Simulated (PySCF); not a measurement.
In(Cl)(OH)2(NH3) (ClH₅InNO₂), SMILES N.[OH][In]([OH])[Cl] (of its parts, which are bonded in the computed structure), neutral, multiplicity 1. Atoms are numbered in the order given.

```xyz
10

In    -0.1562    -0.1953     0.1356
Cl    -0.0312     2.1877    -0.0950
O      0.9637    -1.0995     1.5747
H      0.5410    -1.0215     2.4502
O     -1.7624    -1.1173    -0.7025
H     -2.4276    -0.4334    -0.9130
N      1.5610    -0.8133    -1.2986
H      2.2312    -1.3008    -0.6863
H      2.0241     0.0089    -1.7076
H      1.2785    -1.4467    -2.0575
```
Charge 0, spin multiplicity 1.

The structure is a stationary point at PBE-D3(BJ)/def2-SVP. The structure was generated by enumeration; whether it is a known compound was not checked. The def2 effective core potentials stand for the cores of In; spin–orbit coupling is left out. Other conformers were not sampled.

The numbers are results of PySCF with PBE-D3(BJ)/def2-SVP, not measurements.

Frequencies are harmonic and unscaled.

```tsv
mode	ν (cm⁻¹)	IR (km/mol)	moving atoms (share of kinetic energy)
1	46	1.1	N 41 %, H 23 %, Cl 19 %, O 12 %
2	60	3.4	O 36 %, N 30 %, H 22 %, In 8 %
3	98	6.4	O 33 %, Cl 30 %, H 21 %, In 15 %
4	108	16.3	O 54 %, H 31 %, In 10 %
5	134	47.0	O 58 %, In 23 %, Cl 8 %
6	150	99.0	H 51 %, O 44 %
7	164	12.4	H 99 %
8	211	56.5	H 94 %
9	332	29.5	Cl 49 %, N 23 %, In 19 %
10	333	16.2	N 45 %, Cl 30 %, H 12 %, In 12 %
11	541	7.0	O 56 %, H 35 %
12	553	55.2	H 48 %, O 38 %
13	564	12.5	H 62 %, O 23 %, N 13 %
14	581	109.1	O 57 %, H 23 %, In 16 %
15	798	75.9	H 93 %
16	823	76.9	H 93 %
17	1087	166.5	H 82 %, N 18 %
18	1563	22.8	H 95 %
19	1574	20.2	H 95 %
20	3383	16.3	H 98 %
21	3514	51.9	H 92 %, N 8 %
22	3530	45.5	H 92 %, N 8 %
23	3707	33.3	H 94 %
24	3731	35.2	H 94 %
```
